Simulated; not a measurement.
All-electron atom: Po VIII in [Xe] 4f14 5d9 (the NIST ground configuration). Method: scalar-relativistic Kohn-Sham, SCAN, spin-polarised, spherical densities, finite nucleus; open shells are filled with parallel spins first (spin-orbit coupling, left out, can overturn this in heavy ions); meta-GGA in the generalised Kohn-Sham scheme; Fermi nuclear charge, rms radius 5.5628 fm; computed with a radial shooting solver on a logarithmic mesh with Libxc functionals.

X-ray form factor f0, the Fourier transform of the density (f0(0) = 77):

sin(theta)/lambda (1/angstrom)  f0 (electrons)
0.05                                    76.516
0.1                                     75.108
0.15                                    72.900
0.2                                     70.073
0.25                                    66.835
0.3                                     63.390
0.4                                     56.535
0.5                                     50.400
0.6                                     45.250
0.8                                     37.351
1                                       31.317
1.25                                    25.282
1.5                                     20.772
2                                       15.623

Time and hardware: the calculation behind this took 0.31 s on one thread (processor not recorded).
